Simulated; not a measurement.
The gradient vanishes at this geometry of C2H4OSi (point group Cs).

```xyz
8

C     -0.4013     0.1346     1.2395
C     -1.0516     0.2309    -0.0755
O     -0.0733    -0.0248    -1.1227
Si     1.0853    -0.2385     0.0715
H     -1.5107     1.2292    -0.1851
H     -1.8914    -0.4846    -0.1222
H      2.1852     0.7628     0.0538
H      1.6579    -1.6096     0.1407
```
Charge 0, spin multiplicity 1.

Problem. A frequency calculation with PBE0/def2-TZVP, restricted follows. What does it show?

Solution. First-order saddle, 114i cm⁻¹. Vibrational wavenumbers (cm⁻¹): 114i, 214, 518, 620, 663, 702 (the lowest ones). The lowest imaginary mode moves mainly H5, H6. Stepping along it and relaxing lowers the energy by 81.8 kcal/mol: it rearranges (lost C2–H5; formed C1–H5), and the point group is then Cs (minimum).
